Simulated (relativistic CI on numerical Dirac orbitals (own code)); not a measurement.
## Inner-shell lines of Cm80+

Calculated at this level of theory: Dirac-Coulomb-Breit CI, separate exchange-only KLI orbitals for each configuration, model QED, unscaled Slater integrals (own radial code, finite nucleus).

Configurations in the expansion (outside the closed core 2s2 2p6): 1s2 3s2 3p4, 1s 3s2 3p5, 1s 3s2 3p4 4p, 1s 3s 3p5 4p, 1s 3s 3p6, 1s2 3s 3p5. Levels of other configurations are missing.

The table holds the strongest lines. The upper levels have an inner-shell vacancy. Auger decay, open to those above the ionisation limit, is not computed, and radiative decays to configurations outside the model are missing too. Absolute energies can be off by a few tenths of a per cent, so close lines can change order. LS names give the leading component, which can be well under half, for lower levels too. Brackets number the levels in order of energy.

| E (eV) | Upper | Lower | A (s⁻¹) | gA (s⁻¹) |
| --- | --- | --- | --- | --- |
| 123369.1 | 1s 3s2 3p5 3P°_2 [10] | 1s2 3s2 3p4 1D_2 [4] | 4.97e+15 | 2.49e+16 |
| 123381.7 | 1s 3s2 3p5 3P°_2 [10] | 1s2 3s2 3p4 3P_1 [3] | 5.09e+15 | 2.54e+16 |
| 123386.6 | 1s 3s2 3p5 1P°_1 [11] | 1s2 3s2 3p4 1D_2 [4] | 8.63e+15 | 2.59e+16 |
| 124645.6 | 1s 3s2 3p5 1P°_1 [11] | 1s2 3s2 3p4 1S_0 [2] | 6.99e+15 | 2.10e+16 |
| 124657.8 | 1s 3s2 3p5 3P°_2 [10] | 1s2 3s2 3p4 3P_2 [1] | 1.06e+16 | 5.30e+16 |
| 124675.3 | 1s 3s2 3p5 1P°_1 [11] | 1s2 3s2 3p4 3P_2 [1] | 1.73e+16 | 5.18e+16 |
| 124687.0 | 1s 3s 3p6 3S_1 [14] | 1s2 3s 3p5 3P°_2 [5] | 1.74e+16 | 5.22e+16 |
| 124697.3 | 1s 3s2 3p5 3P°_1 [12] | 1s2 3s2 3p4 1D_2 [4] | 1.75e+16 | 5.26e+16 |
| 124701.0 | 1s 3s 3p6 1S_0 [15] | 1s2 3s 3p5 1P°_1 [6] | 1.99e+16 | 1.99e+16 |
| 124738.6 | 1s 3s2 3p5 3P°_0 [13] | 1s2 3s2 3p4 3P_1 [3] | 2.10e+16 | 2.10e+16 |
| 129209.2 | 1s 3s2 3p4 4p 3D°_3 [16] | 1s2 3s2 3p4 3P_2 [1] | 2.38e+15 | 1.67e+16 |
| 129209.5 | 1s 3s 3p5 4p 3D_3 [40] | 1s2 3s 3p5 3P°_2 [5] | 2.41e+15 | 1.69e+16 |
| 129255.3 | 1s 3s2 3p4 4p 3D°_3 [34] | 1s2 3s2 3p4 1D_2 [4] | 2.40e+15 | 1.68e+16 |
| 129736.9 | 1s 3s 3p5 4p 3P_2 [63] | 1s2 3s 3p5 3P°_2 [5] | 3.16e+15 | 1.58e+16 |
| 129750.4 | 1s 3s2 3p4 4p 3P°_2 [25] | 1s2 3s2 3p4 3P_2 [1] | 5.25e+15 | 2.62e+16 |
| 129751.7 | 1s 3s 3p5 4p 3P_1 [65] | 1s2 3s 3p5 3P°_2 [5] | 5.19e+15 | 1.56e+16 |
| 129755.5 | 1s 3s2 3p4 4p 3D°_3 [27] | 1s2 3s2 3p4 3P_2 [1] | 4.06e+15 | 2.84e+16 |
| 129769.3 | 1s 3s 3p5 4p 3D_3 [66] | 1s2 3s 3p5 3P°_2 [5] | 2.29e+15 | 1.60e+16 |
| 129797.1 | 1s 3s2 3p4 4p 3P°_2 [53] | 1s2 3s2 3p4 3P_1 [3] | 3.51e+15 | 1.75e+16 |
| 129818.2 | 1s 3s2 3p4 4p 3F°_3 [58] | 1s2 3s2 3p4 1D_2 [4] | 3.53e+15 | 2.47e+16 |

The calculation behind this took 0.25 s of wall time on one thread (processor not recorded).
